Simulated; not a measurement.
Reactions of `[NH2][GaH][AsH2]`.

Program: an electronic-structure code. Geometries: PBE0-D4/def2-TZVP. ΔE: electronic, gas phase. CBS: MP2 limit from def2 TZ/QZ plus the TZ coupled-cluster correction, frozen cores. This one scheme is used for every species. DFT in def2-TZVPP. def2 core potentials past Kr. For As, Br, Ga, Ge, Te outer-core shells are correlated without core-valence functions, which leaves a few kJ/mol of doubt a bond. Scalar relativity is left out up to krypton. One conformer a species, not always the lowest.

```
                                                                     reaction  CCSD(T)/CBS(def2) (eV)
                       `[NH2][GaH][AsH2]` + H₂O → `[NH2][GaH][OH]` + `[AsH3]`                    0.06
             `[NH2][GaH][AsH2]` + `CC(=O)O` → `CC(=O)O[AsH2]` + `[NH2][GaH2]`                    0.94
                         `[NH2][GaH][AsH2]` + H₂O → `O[AsH2]` + `[NH2][GaH2]`                    1.08
                       `[NH2][GaH][AsH2]` + HBr → `[NH2][GaH][Br]` + `[AsH3]`                   -0.77
      `[NH2][GaH][AsH2]` + `C[SiH2][TeH]` → `[GaH2][AsH2]` + `C[SiH](N)[TeH]`                       ?
                                          `[NH2][GaH][AsH2]` → `N[AsH][GaH2]`                    1.18
             `[NH2][GaH][AsH2]` + `C[SiH3]` → `[SiH3]C[AsH2]` + `[NH2][GaH2]`                       ?
       `[NH2][GaH][AsH2]` + `S[S][GeH3]` → `[GeH3][S]S[AsH2]` + `[NH2][GaH2]`                    0.42
`[NH2][GaH][AsH2]` + `CC(=O)[SiH3]` → `O=C([SiH3])[AsH2]` + `[CH3][GaH][NH2]`                       ?
                               `[NH2][GaH][AsH2]` + H₂ → `[GaH2][AsH2]` + NH₃                    0.38
```

(1) Fill in the missing values. (Estimate.)

Largest T1 diagnostic: 0.015, for `O=C([SiH3])[AsH2]`.

## Answers

(1) The calculation gave: `[NH2][GaH][AsH2]` + `C[SiH2][TeH]` → `[GaH2][AsH2]` + `C[SiH](N)[TeH]`: +0.04 eV; `[NH2][GaH][AsH2]` + `C[SiH3]` → `[SiH3]C[AsH2]` + `[NH2][GaH2]`: +0.95 eV; `[NH2][GaH][AsH2]` + `CC(=O)[SiH3]` → `O=C([SiH3])[AsH2]` + `[CH3][GaH][NH2]`: +0.72 eV.

Wall-clock times of runs on species here (2 to 11 atoms): PBE0-D4/def2-TZVPP single point (23 runs), 0.05 to 11 s each; PBE0-D4/def2-TZVP relaxation (23 runs), 0.15 s to 2.2 min each; CCSD(T)/def2-TZVPP single point (23 runs), 0.1 s to 4.4 min each; PBE0-D4/def2-TZVP vibrational analysis (21 runs), 0.15 s to 3.5 min each. They ran on 2 to 4 threads of various AMD EPYC, Arm Neoverse and Intel Xeon processors (where recorded). Some hosts were shared, and the program was a development build.
